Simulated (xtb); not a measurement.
The xtb input:
```
$ xtb mol.xyz --gfn 2 --json

# file mol.xyz
4

Sb     0.00179571    -0.00268353     0.40263206
F     -1.26106459    -0.92708194    -0.76113086
F     -0.18179938     1.56028347    -0.74936608
F      1.43268829    -0.61799484    -0.77108473
```

**Question.** Predict the total energy from xtb with GFN2-xTB.

**Answer.** -450.0754 eV

**Question.** Predict the partial charges in atom order from GFN2-xTB.

**Answer.** Sb1 0.68, F2 -0.23, F3 -0.23, F4 -0.23

**Question.** Estimate the dipole moment that GFN2-xTB returns for this input.

**Answer.** 5.23 D
